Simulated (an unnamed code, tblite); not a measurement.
Isomers of KC$_{4}$ (doublet), found by a short tight-binding search and relaxed with r2SCAN-D4/def2-SVP in the unnamed code.

The xTB rows come from tblite. HSE06 is defined as in plane-wave codes, on full-range PBE exchange. Correlated methods freeze 9 core orbitals; core or outer-core shells of K are correlated, in sets that lack core-valence functions. In CCSD on the charge 0 doublet the largest single amplitude is 0.17, so its Hartree–Fock determinant may place the open shell otherwise than the density functionals do.

Run but left out: HF/def2-TZVPP (B: ⟨S²⟩ 1.22, where a pure state has 0.75); MP2/def2-TZVPP (A: ⟨S²⟩ 1.04, where a pure state has 0.75).

A: At CCSD(T)/def2-TZVPP the charge 0 doublet is spin-contaminated (final ⟨S²⟩ up to 1.04, 0.75 for a pure state). B: At CCSD(T)/def2-TZVPP T1 of the charge 0 doublet is large (up to 0.050), so the single-reference result is doubtful. At CCSD(T)/def2-TZVPP the charge 0 doublet is spin-contaminated (final ⟨S²⟩ up to 1.22, 0.75 for a pure state).

Other spin states were run for one of them alone.

A:

Cartesian coordinates in Å:
```
K 1.826 -0.941 0.000
C -0.904 -0.270 -0.157
C -0.318 0.866 0.252
C -1.136 -1.445 -0.630
C 0.532 1.790 0.534
```

B:

Cartesian coordinates in Å:
```
K 3.438 -1.201 -0.423
C -0.228 0.084 0.029
C -1.479 0.524 0.181
C -2.698 0.926 0.328
C 0.967 -0.333 -0.116
```

C:

```xyz
5

K     1.141    0.940   -2.208
C    -0.039   -0.550    1.122
C     0.908   -0.206    0.141
C    -0.554    0.105   -0.065
C    -1.457   -0.289    1.010
```

**Question.** Estimate which lies lowest at each level, and how far above it the others are (eV).

**Answer.** 
```
              level     A     B     C
           GFN1-xTB  0.00  0.53  1.59
           GFN2-xTB  0.00  0.07  1.72
   PBE-D4/def2-TZVP  0.00  0.08  1.24
r2SCAN-D4/def2-TZVP  0.00  0.14  1.19
  PBE0-D4/def2-TZVP  0.00  0.10  1.10
 HSE06-D4/def2-TZVP  0.00  0.10  1.11
  ωB97M-V/def2-TZVP  0.00  0.16  1.25
    CCSD/def2-TZVPP  0.00  0.12  1.26
 CCSD(T)/def2-TZVPP  0.00  0.15  1.24
```
Point groups (tolerance 0.1 Å): A not assigned, B C∞v, C Cs. Lower isomers may exist.

Time and hardware (inputs of 5 atoms): wall time on Arm Neoverse V2. For example: PBE0-D4/def2-TZVP single point in the unnamed code (3 runs), 4.1 to 69 s each on 2 threads; r2SCAN-D4/def2-TZVP single point in the unnamed code (3 runs), 7.5 to 20 s each on 2 threads; CCSD(T)/def2-TZVPP single point in the unnamed code (3 runs), 1.9 to 2.4 min each on 2 threads. Each time covers all that its run computed. The hosts were shared with other jobs. The unnamed code was a development build.
